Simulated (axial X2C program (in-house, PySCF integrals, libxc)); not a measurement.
## Excited states of DbS⁺ by EOM-EE-CCSD

Computed with an in-house all-electron X2C program for linear molecules (integrals from PySCF): two-component X2C with atomic mean-field Coulomb and Gaunt terms, Gaussian nuclei, basis Db dyall-acv3z, S dyall-av3z with contracted cores.

R = 2.122 Å (near the PBE0 minimum at charge 1 of the determinant lowest at the starting distance; the state shown can have its own minimum elsewhere).

Hartree–Fock spinors of DbS⁺ (one of each Kramers pair; a window near the gap, which can cut inner shells):

```
  ω  occupied  ε (eV)                    character
1/2       yes  -29.98  62% S s, 14% Db d, 10% Db p
1/2       yes  -17.90   65% S p, 14% Db d, 9% Db s
1/2       yes  -16.56   55% S p, 28% Db d, 5% Db p
3/2       yes  -16.31   58% S p, 29% Db d, 5% Db f
1/2       yes  -15.01  45% Db s, 33% Db d, 11% S p
1/2        no   -5.74   48% Db p, 38% Db d, 8% S p
3/2        no   -5.60     91% Db d, 3% S d, 2% S p
5/2        no   -5.00             95% Db d, 3% S d
3/2        no   -4.68  50% Db d, 32% Db p, 11% S p
1/2        no   -4.55  41% Db p, 37% Db d, 10% S p
1/2        no   -2.93  33% Db p, 22% Db d, 15% S d
```

Vertical excitation energies from the closed-shell determinant state of DbS⁺:

```json
{"Ω": "1", "excitation (eV)": "0.580", "cm⁻¹": "4682", "hole of the leading pair": "44% Db sσ, 35% Db dσ, 9% S pσ", "particle of the leading pair": "95% Db dδ", "weight of the pair (for Ω = 0 its time-reversed partner can hold as much again)": "0.97", "singles weight": "0.97"}
{"Ω": "2", "excitation (eV)": "0.865", "cm⁻¹": "6980", "hole of the leading pair": "43% Db sσ, 36% Db dσ, 9% S pσ", "particle of the leading pair": "94% Db dδ", "weight of the pair (for Ω = 0 its time-reversed partner can hold as much again)": "0.72", "singles weight": "0.97"}
{"Ω": "3", "excitation (eV)": "1.399", "cm⁻¹": "11280", "hole of the leading pair": "44% Db sσ, 35% Db dσ, 9% S pσ", "particle of the leading pair": "96% Db dδ", "weight of the pair (for Ω = 0 its time-reversed partner can hold as much again)": "0.97", "singles weight": "0.97"}
```

This point took 2.4 min on 1 thread of Arm Neoverse N1 (shared host).

Reference electrons by ω block (each with its −ω partner): 1/2: 34, 3/2: 17, 5/2: 7, 7/2: 2. 18 electrons of DbS⁺ correlated (inner shells frozen), 84 natural virtual spinors (a truncated set); levels can be off by some tenths of an eV. Roots sought by Ω: (0: 5, 1: 4, 2: 3, 3: 1); the list ends where they run out and leaves out roots under 60 % singles weight. The solver can skip a root, and states that need a further excitation, which the method places far too high, are missing though they may lie low or lowest. T1 of the reference 0.026 (Lee–Taylor). Number of frozen shells: Db 5 s, 4 p, 3 d, 2 f; S 2 s, 1 p. Large amplitudes in the reference (orbital relaxation or multireference character) lower the reliability.
